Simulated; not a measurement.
The numbers below are computed, except where a source is named.
Species: At81+. Configuration: [He] 2s2. Code: a radial shooting solver on a logarithmic mesh with Libxc functionals. Model: Dirac Kohn-Sham, PBE, spin-unpolarised, spherical densities, finite nucleus; Fermi nuclear charge, rms radius 5.5391 fm.

Normalised radial functions P(r) = r R(r) (large component), r in bohr:

| r | 1s1/2 | 2s1/2 |
|---|---|---|
| 0.000863 | 2.1277 | 0.8718 |
| 0.001142 | 2.5907 | 1.0568 |
| 0.001511 | 3.1298 | 1.2686 |
| 0.001999 | 3.7423 | 1.5032 |
| 0.002645 | 4.4147 | 1.7499 |
| 0.0035 | 5.1165 | 1.9877 |
| 0.00463 | 5.7926 | 2.1810 |
| 0.006127 | 6.3586 | 2.2743 |
| 0.008106 | 6.7006 | 2.1909 |
| 0.01073 | 6.6903 | 1.8381 |
| 0.01419 | 6.2204 | 1.1290 |
| 0.01878 | 5.2633 | 0.0271 |
| 0.02484 | 3.9319 | -1.3845 |
| 0.03287 | 2.4913 | -2.8381 |
| 0.04349 | 1.2699 | -3.8919 |
| 0.05755 | 0.4854 | -4.0998 |
| 0.07614 | 0.1268 | -3.3361 |
| 0.1007 | 0.0200 | -2.0152 |
| 0.1333 | 0.0016 | -0.8409 |
| 0.1764 | 0.0001 | -0.2181 |

1s1/2: eigenvalue -106613 eV, 0 radial nodes, <r> = 0.0152 bohr, 90 % of the charge inside 0.0280 bohr. 2s1/2: eigenvalue -26649 eV, 1 radial node at r = 0.0189 bohr, <r> = 0.0611 bohr, 90 % of the charge inside 0.0958 bohr.

Timing: the run behind this took 0.02 s on one thread (processor not recorded).
